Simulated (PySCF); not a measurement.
**Computed properties of GeHI3, SMILES [I][GeH]([I])[I]**

GeHI3, SMILES [I][GeH]([I])[I]. Coordinates come from a B3LYP-D3(BJ)/def2-SVP optimisation. The def2 effective core potentials stand for the cores of I; spin–orbit coupling is left out. Other conformers were not sampled. All values are computed for the isolated molecule unless a solvent is named; none is compared with measurement here.

**Structure.** The optimised structure has C3v symmetry. All 9 harmonic modes at B3LYP-D3(BJ)/def2-SVP (PySCF) are real, so it is a minimum. The three Ge–I bonds are equal by symmetry, at 2.533 Å.

**Vibrations.** The strongest infrared lines (harmonic, unscaled, degenerate partners summed) lie at 658 cm⁻¹ (221 km/mol, H 98 %), 262 cm⁻¹ (90 km/mol, Ge 71 %, I 29 %), 2131 cm⁻¹ (53 km/mol, H 99 %). The softest mode is at 64 cm⁻¹ and the zero-point energy is 6.3 kcal/mol.

**Electronic structure.** PBE0/def2-TZVP (PySCF) places the frontier levels at -7.71 and -2.89 eV, a gap of 4.82 eV, and gives a dipole moment of 0.69 D and a mean polarisability of 129.9 bohr³. PBE/def2-TZVP (PySCF) at the same geometry gives -6.58 and -3.63 eV, so its gap is 1.87 eV narrower. An orbital gap is neither the optical nor the fundamental gap.

**Excitations.** TDA-ωB97X/def2-SVPD (PySCF) has S1 at 4.07 eV (304 nm, f = 0.000, dark); the most intense of the 10 singlets computed lies at 4.37 eV (f = 0.06). Strengths of degenerate partners are summed. T1 (TDA) is at 3.65 eV, 0.42 eV under S1. TDA-PBE/def2-SVPD (PySCF) puts S1 at 2.99 eV. With TDA-ωB97X no vertical singlet excitation falls in the visible range (under 3.1 eV), while the TDA-PBE S1, also dark, lies just inside it.
